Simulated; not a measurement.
Reactions of CH₅NO₃W, SMILES `C[O][W]([NH2])(=[O])=[O]`.

Gas-phase electronic energies from the program, PBE0-D4/def2-TZVP geometries. CBS: MP2 limit from def2 TZ/QZ plus the TZ coupled-cluster correction, frozen cores. This one scheme is used for every species. DFT in def2-TZVPP. B3LYP here is the variant with VWN-RPA as its local correlation; programs differ in this. Triplets are unrestricted, without spin–orbit coupling. def2 core potentials past Kr. For W outer-core shells are correlated without core-valence functions, which leaves a few kJ/mol of doubt a bond. One conformer a species, not always the lowest.

```json
{"reaction": "`C[O][W]([NH2])(=[O])=[O]` + NH₃ → `[NH2][W]([NH2])(=[O])=[O]` + CH₃OH", "ωB97M-V (kcal/mol)": "9.2", "ωB97X-V (kcal/mol)": "9.7", "B3LYP-D4 (kcal/mol)": "10.2", "CCSD/CBS(def2) (kcal/mol)": "8.7", "CCSD(T)/CBS(def2) (kcal/mol)": "9.0"}
{"reaction": "`C[O][W]([NH2])(=[O])=[O]` + CH₃OH → `C[O][W](=[O])(=[O])[O]C` + NH₃", "ωB97M-V (kcal/mol)": "-9.0", "ωB97X-V (kcal/mol)": "-9.5", "B3LYP-D4 (kcal/mol)": "-10.2", "CCSD/CBS(def2) (kcal/mol)": "-8.6", "CCSD(T)/CBS(def2) (kcal/mol)": "-9.0"}
{"reaction": "`C[O][W]([NH2])(=[O])=[O]` + H₂O → `[NH2][W](=[O])(=[O])[OH]` + CH₃OH", "ωB97M-V (kcal/mol)": "1.6", "ωB97X-V (kcal/mol)": "1.7", "B3LYP-D4 (kcal/mol)": "2.7", "CCSD/CBS(def2) (kcal/mol)": "2.5", "CCSD(T)/CBS(def2) (kcal/mol)": "2.9"}
{"reaction": "`C[O][W]([NH2])(=[O])=[O]` → `[CH2]` (triplet) + `[NH2][W](=[O])(=[O])[OH]`", "ωB97M-V (kcal/mol)": "93.2", "ωB97X-V (kcal/mol)": "95.9", "B3LYP-D4 (kcal/mol)": "92.6", "CCSD/CBS(def2) (kcal/mol)": "89.7", "CCSD(T)/CBS(def2) (kcal/mol)": "92.4"}
{"reaction": "`C[O][W]([NH2])(=[O])=[O]` + CH₄ → `[CH3][W]([NH2])(=[O])=[O]` + CH₃OH", "ωB97M-V (kcal/mol)": "27.5", "ωB97X-V (kcal/mol)": "28.6", "B3LYP-D4 (kcal/mol)": "29.7", "CCSD/CBS(def2) (kcal/mol)": "26.2", "CCSD(T)/CBS(def2) (kcal/mol)": "26.6"}
{"reaction": "`C[O][W]([NH2])(=[O])=[O]` + `NC(O)O` → `CNC(O)O` + `[NH2][W](=[O])(=[O])[OH]`", "ωB97M-V (kcal/mol)": "-3.1", "ωB97X-V (kcal/mol)": "-2.7", "B3LYP-D4 (kcal/mol)": "-1.6", "CCSD/CBS(def2) (kcal/mol)": "-3.0", "CCSD(T)/CBS(def2) (kcal/mol)": "-2.9"}
{"reaction": "`C[O][W]([NH2])(=[O])=[O]` + HCl → `[NH2][W](=[O])(=[O])[Cl]` + CH₃OH", "ωB97M-V (kcal/mol)": "-5.1", "ωB97X-V (kcal/mol)": "-4.5", "B3LYP-D4 (kcal/mol)": "-4.5", "CCSD/CBS(def2) (kcal/mol)": "-5.4", "CCSD(T)/CBS(def2) (kcal/mol)": "-5.9"}
{"reaction": "`C[O][W]([NH2])(=[O])=[O]` + H–F → `[NH2][W](=[O])(=[O])[F]` + CH₃OH", "ωB97M-V (kcal/mol)": "-6.0", "ωB97X-V (kcal/mol)": "-6.3", "B3LYP-D4 (kcal/mol)": "-4.9", "CCSD/CBS(def2) (kcal/mol)": "-4.0", "CCSD(T)/CBS(def2) (kcal/mol)": "-3.5"}
{"reaction": "`C[O][W]([NH2])(=[O])=[O]` + H–F → `C[O][W](=[O])(=[O])[F]` + NH₃", "ωB97M-V (kcal/mol)": "-14.0", "ωB97X-V (kcal/mol)": "-14.7", "B3LYP-D4 (kcal/mol)": "-13.9", "CCSD/CBS(def2) (kcal/mol)": "-11.5", "CCSD(T)/CBS(def2) (kcal/mol)": "-11.4"}
{"reaction": "`C[O][W]([NH2])(=[O])=[O]` + `CNC` → `C[O][W](=[O])(=[O])[N](C)C` + NH₃", "ωB97M-V (kcal/mol)": "-2.8", "ωB97X-V (kcal/mol)": "-2.7", "B3LYP-D4 (kcal/mol)": "-3.9", "CCSD/CBS(def2) (kcal/mol)": "-3.7", "CCSD(T)/CBS(def2) (kcal/mol)": "-4.9"}
```

Largest T1 diagnostic: 0.022, for `[CH3][W]([NH2])(=[O])=[O]`.

Wall times of runs on species here (2 to 17 atoms): PBE0-D4/def2-TZVPP single point (19 runs), 0.15 to 4.2 s each on 2 to 4 threads, plus one NVIDIA H100 GPU for 2 of the runs; B3LYP-D4/def2-TZVPP single point (19 runs), 0.25 to 4.8 s each on 2 to 4 threads, plus one NVIDIA H100 GPU for 2 of the runs; wB97X-V/def2-TZVPP single point (19 runs), 0.4 to 9 s each on 2 to 4 threads, plus one NVIDIA H100 GPU for 2 of the runs; wB97M-V/def2-TZVPP single point (19 runs), 0.55 to 13 s each on 2 to 4 threads, plus one NVIDIA H100 GPU for 2 of the runs; CCSD(T)/def2-TZVPP single point (19 runs), 0.25 s to 7.4 min each on 2 to 4 threads, plus one NVIDIA H100 GPU for 2 of the runs; PBE0-D4/def2-TZVP vibrational analysis (17 runs), 0.8 s to 2.4 min each on 2 to 4 threads, plus one NVIDIA H100 GPU for one of the runs. They ran on various AMD EPYC, Arm Neoverse and Intel Xeon processors (where recorded). Some hosts and some GPUs were shared, and the program was a development build.
